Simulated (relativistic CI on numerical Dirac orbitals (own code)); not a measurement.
**Fl69+: q coefficients and field-shift factors**

These numbers are calculated, not measured: Dirac-Coulomb-Breit CI, orbitals from a KLI potential per configuration, derivatives by finite differences, unscaled Slater integrals, QED left out (own radial code, finite nucleus).

Configuration list (outside the closed core [Ar] 3d10): 4s²4p⁶4d⁹, 4s²4p⁶4d⁸4f, 4s²4p⁵4d¹⁰, 4s²4p⁵4d⁹4f, 4s4p⁶4d¹⁰, 4s4p⁶4d⁹4f, 4s²4p⁶4d⁸5s, 4s²4p⁴4d¹⁰4f. Levels of other configurations are missing.

With x = (α/α₀)² − 1 an excitation energy changes as ω = ω₀ + qx; K = 2q/ω₀ is the relative enhancement. Terms are leading LS components, so labels can repeat. The field-shift factor is F = δν/δ⟨r²⟩ for the transition from the lowest level.

Lowest level 4s²4p⁶4d⁹ ²D5/2.

```tsv
Level	ω₀ (cm⁻¹)	q (cm⁻¹)	K	F (GHz/fm²)
4s²4p⁶4d⁹ ²D3/2	1334015	1.402e+06	2.1	461
4s²4p⁶4d⁸4f ²F°5/2	3106206	24050	0.0155	659
4s²4p⁶4d⁸4f ⁴P°3/2	3133109	30140	0.0192	663
4s²4p⁶4d⁸4f ⁴F°7/2	3143107	30170	0.0192	664
4s²4p⁶4d⁸4f ²I°13/2	3164309	10860	0.00686	664
4s²4p⁶4d⁸4f ⁴G°9/2	3183937	20060	0.0126	667
4s²4p⁶4d⁸4f ²F°5/2	3192562	32410	0.0203	665
4s²4p⁶4d⁸4f ⁴H°11/2	3204604	17820	0.0111	666
4s²4p⁶4d⁸4f ²G°7/2	3237749	25220	0.0156	660
4s²4p⁶4d⁸4f ²D°3/2	3246931	27830	0.0171	669
4s²4p⁶4d⁸4f ²H°9/2	3273569	21540	0.0132	669
4s²4p⁶4d⁸4f ²P°1/2	3281062	23030	0.014	669
4s²4p⁶4d⁸4f ²F°5/2	3381572	31980	0.0189	681
```

At this charge energies of transitions that change n are usually good to better than 1 %, and those within a shell (Δn = 0) to a few per cent.
